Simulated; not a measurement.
`BOC(F)Cl`, charge 0, multiplicity 1.

(1) Give a relaxed structure at PBE0-D4/def2-TZVP. (Estimate.)

## Answers

(1) Computed: 
Z-matrix (Å, degrees):
```
C
O 1 1.371
Cl 1 1.773 2 109.9
F 1 1.342 2 108.2 3 118.7
H 1 1.092 2 112.5 3 -120.2
B 2 1.355 1 121.3 3 114.7
H 6 1.199 2 119.5 1 0.1
H 6 1.191 2 116.4 1 180.0
```

Wall-clock time of a run on this molecule: PBE0-D4/def2-TZVP vibrational analysis, 2.7 min. It ran on 2 threads of Arm Neoverse V1. Shared host; development build.
